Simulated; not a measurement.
Harmonic frequencies (cm⁻¹) at PBE0-D4/def2-TZVP from the program: 209, 218, 442, 513, 633, 727, 765, 795, 836, 992, 1048, 1109, 1206, 1468, 2291, 3088, 3166, 3636.

Which molecule is it?
A. `O=CC(F)[TeH]`
B. `[SiH3]/N=C/Cl`
C. `B1[CH2][InH][O]1`
D. `Cl[SiH]1CN1`

D.

Wall times of runs on species here: PBE0-D4/def2-TZVP vibrational analysis (4 runs), 88 s to 2.3 min each. They ran on 2 to 4 threads of Arm Neoverse V2 or Intel Xeon Platinum 8259CL. Shared hosts; development build.
